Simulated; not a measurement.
Kinetic energies: the exact non-interacting value of the Kohn-Sham orbitals and orbital-free approximations, as 100 (|E| - |E exact|)/|E exact|, negative where the magnitude is too small. Species: Re22+ [Kr] 4d10 4f7; Rb [Kr] 5s1; Lr+ [Rn] 5f14 7s2; Cm3+ [Rn] 5f7; Si4+ [Ne]. Method: non-relativistic Kohn-Sham, PBE, spin-polarised, spherical densities, point nucleus; computed with a radial shooting solver on a logarithmic mesh with Libxc functionals. Every spin shell is full or empty, so the densities are truly spherical. Functionals are evaluated on that one density, not self-consistently.

| functional | Re22+ | Rb | Lr+ | Cm3+ | Si4+ |
|---|---|---|---|---|---|
| exact (hartree) | 15587.2 | 2938.12 | 33556.7 | 28390.5 | 285.073 |
| Thomas-Fermi | -4.79 | -5.81 | -4.24 | -4.34 | -7.50 |
| von Weizsacker | -63.15 | -54.08 | -67.50 | -66.70 | -35.76 |
| TF + vW/9 | -0.70 | -0.71 | -0.63 | -0.64 | -0.36 |
| TF + vW/5 | +2.58 | +3.37 | +2.26 | +2.32 | +5.35 |
| LC94 | +0.01 | +0.05 | +0.04 | +0.04 | +0.27 |
| APBEK | +0.04 | +0.13 | +0.06 | +0.06 | +0.39 |
| Thakkar | -0.76 | -0.48 | -0.84 | -0.81 | +0.11 |
| LKT | +16.71 | +21.55 | +14.48 | +14.88 | +33.14 |

Cost: 5 timed runs behind this took 0.09 to 0.3 s of wall time each (median 0.18 s), on one thread (processor not recorded).
